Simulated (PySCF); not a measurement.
## Spinor energies of Cf⁹⁵⁺ (californium, charge +95)

Start: [He] 2s1; 2s1/2 filled at m_j = +1/2. Calculated with PySCF 2.14 in an even-tempered Gaussian basis (16 s from 100 bohr⁻², ratio 2.4; 13 p from 140 bohr⁻², ratio 2.4; 5 d from 420 bohr⁻², ratio 2.6; 4 f from 630 bohr⁻², ratio 2.6): generalised Hartree-Fock with the X2C-1e Hamiltonian and a Gaussian nucleus; one run each with spin-orbit coupling (SO) switched off, then screened by Boettger's factors.

```
spinor shell  electrons  ε, spin-free (eV)  ε, screened SO (eV)  weight of nominal j (screened SO)  rms radius, screened SO (bohr)
       1s1/2          2          -150387.0            -150387.0                              1.000                          0.0137
       2s1/2          1           -38516.9             -38516.9                              1.000                          0.0539
```

```csv
quantity,spin-free,screened SO
E (hartree),-12607.57754,-12607.57754
M_J,1/2,1/2
⟨J²⟩,0.750,0.750
⟨L²⟩,0.000,0.000
⟨S²⟩,0.750,0.750
```

Each row is a mean over spinors that exchange with the open shell spreads, by up to 135.47 eV (1s1/2).

Breit and QED terms are absent; they matter most for the inner s and p1/2 levels.

Densities and radii are taken from the X2C orbitals without a picture-change correction, which distorts them close to the nucleus.

Without spin-orbit coupling the j labels of p, d and f shells carry no meaning; the spin-free column gives the mean over the occupied spinors of each nl shell.
